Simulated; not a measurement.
Results of a calculation; reference values are marked as such.
Lr LXXV, 29 electrons, occupied as [Ar] 3d10 4s1. Code: a radial shooting solver on a logarithmic mesh with Libxc functionals. Model: Dirac Kohn-Sham, PBE, spin-unpolarised, spherical densities, point nucleus.

Unscreened Slater integrals over Kohn-Sham orbitals (hartree). Large and small components are both included.

integral           value
F0(4s1/2,4s1/2)   3.7605
F0(4s1/2,3d5/2)   4.6466
G2(4s1/2,3d5/2)  0.48367
F0(4s1/2,3d3/2)   4.6939
G2(4s1/2,3d3/2)  0.46942
F0(4s1/2,3p3/2)   4.5529
G1(4s1/2,3p3/2)  0.51171
F0(3d5/2,3d5/2)   7.6453
F2(3d5/2,3d5/2)   3.9454
F4(3d5/2,3d5/2)   2.5506
F0(3d5/2,3d3/2)   7.8238
F2(3d5/2,3d3/2)   3.9953
G2(3d5/2,3d3/2)   3.8374
G4(3d5/2,3d3/2)   2.4783
F0(3d5/2,3p3/2)   7.1123
F2(3d5/2,3p3/2)   3.3837
G1(3d5/2,3p3/2)   3.5358
G3(3d5/2,3p3/2)   2.3791
F0(3d3/2,3d3/2)   8.0215
F2(3d3/2,3d3/2)   4.0675
F0(3d3/2,3p3/2)   7.2552
F2(3d3/2,3p3/2)   3.3600
G1(3d3/2,3p3/2)   3.3964
G3(3d3/2,3p3/2)   2.2835
F0(3p3/2,3p3/2)   6.8144
F2(3p3/2,3p3/2)   3.3535

The calculation behind this took 0.07 s (wall time) on one thread (processor not recorded).
